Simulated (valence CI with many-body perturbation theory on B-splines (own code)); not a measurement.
## Mc9+: E2, M1 decay

Method: relativistic CI+MBPT: six valence electrons over a frozen Dirac-Fock core [Rn] 5f14, a basis of 7 s, 7 p, 8 d, 6 f, 4 g, 1 h functions for each j, with the one-electron correlation potential Σ1, the two-electron term Σ2, the three-electron term Σ3, Breit, model QED; selected CI, second order for the rest, scaled by the run's own slope (own B-spline code, finite nucleus).

No measured spectrum was set against this ion. As an estimate, terms of the open shell hold to 2 to 4 % of their energy, and close levels can change places. Core correlation moves these levels by up to 4000 cm⁻¹, and in measured spectra 5 to 20 % of such shifts remained as error; rates that hang on mixing are uncertain with them. Not all symmetries were solved, so the list stops early. Among the levels kept, up to 980 cm⁻¹ of a level comes from second order outside the variational space, and about a tenth of that is noise between levels of different J, which matters for small intervals. Only levels of the ground parity were solved; by the run's estimate the other parity begins above the list, which can be wrong where configurations are misplaced. The start configuration was taken from a lighter ion of the sequence.

Lines 1 to 5 of 5 in falling wavelength, among levels below 5.440 eV, chosen from the decays that carry over 1 % of a level's rate. Wavelengths and rates use the calculated energies, so an error of 2000 cm⁻¹ moves a line at 14290 Å by 29 % and its rate by three times that or more. Electric multipoles are in the length gauge, E1 and E2 with the static RPA response of the core. Weak lines are less certain than strong ones. Lines between different terms over intervals too small for the method are left out, as are lines whose strength nearly cancels.

Levels are named by their leading jj configuration (3d3/2^4 stands for four electrons in 3d with j = 3/2), which in mixed levels can hold well under half, so a name can repeat and another be missing.

```json
{"λ vac (Å)": "14290", "Upper": "(6d3/2^4 6d5/2^2) J=2", "Lower": "(6d3/2^4 6d5/2^2) J=4", "Type": "E2", "A (s⁻¹)": "6.67e-04", "Branch %": "100.0"}
{"λ vac (Å)": "6439", "Upper": "(6d3/2^4 6d5/2^2) J=0", "Lower": "(6d3/2^4 6d5/2^2) J=2", "Type": "E2", "A (s⁻¹)": "1.33e-01", "Branch %": "100.0"}
{"λ vac (Å)": "3053", "Upper": "(6d3/2^3 6d5/2^3) J=3", "Lower": "(6d3/2^4 6d5/2^2) J=2", "Type": "M1", "A (s⁻¹)": "4.06e+02", "Branch %": "23.9"}
{"λ vac (Å)": "2515", "Upper": "(6d3/2^3 6d5/2^3) J=3", "Lower": "(6d3/2^4 6d5/2^2) J=4", "Type": "M1", "A (s⁻¹)": "1.29e+03", "Branch %": "76.0"}
{"λ vac (Å)": "2315", "Upper": "(6d3/2^3 6d5/2^3) J=4", "Lower": "(6d3/2^4 6d5/2^2) J=4", "Type": "M1", "A (s⁻¹)": "1.77e+03", "Branch %": "100.0"}
```

The calculation behind this needed 37 min on one thread of Intel Xeon at 2.3 GHz. The host was shared, so the time is rough.
